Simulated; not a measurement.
Reactions of BrK (`[K][Br]`).

Calculated with an electronic-structure code (gas phase, PBE0-D4/def2-TZVP geometries, no zero-point term in ΔE). CBS: MP2 limit from def2 TZ/QZ plus the TZ coupled-cluster correction, frozen cores. This one scheme is used for every species. DFT in def2-TZVPP. For Br, K outer-core shells are correlated without core-valence functions, which leaves a few kJ/mol of doubt a bond. Scalar relativity is left out up to krypton. Each species was taken in one conformer, which may not be the lowest.

```
                                               reaction  PBE-D4 (eV)  B2PLYP (eV)
                    `[K][Br]` + CH₃SH → `C[S][K]` + HBr         1.34         1.47
  `[K][Br]` + `CN(C)[SiH3]` → `C[N](C)[K]` + `[SiH3]Br`         2.05         2.26
            `[K][Br]` + `CCCCOC` → `C[O][K]` + `CCCCBr`         1.43         1.58
`[K][Br]` + `FC([SiH3])Cl` → `[Cl][K]` + `FC([SiH3])Br`         0.17         0.20
```

**Question.** Give the CCSD(T)/CBS values in the same order. (An estimate is asked.)

**Answer.** Computed: 1.40, 2.20, 1.51, 0.13 eV.

Largest T1 diagnostic: 0.012, for `C[O][K]`.

Wall-clock times of runs on species here: PBE0-D4/def2-TZVP vibrational analysis (11 runs), 3.5 s to 2.4 min each. They ran on 2 to 4 threads of various AMD EPYC, Arm Neoverse and Intel Xeon processors (where recorded), plus one NVIDIA H100 GPU for one of the runs. Some shared hosts and GPUs; development build.
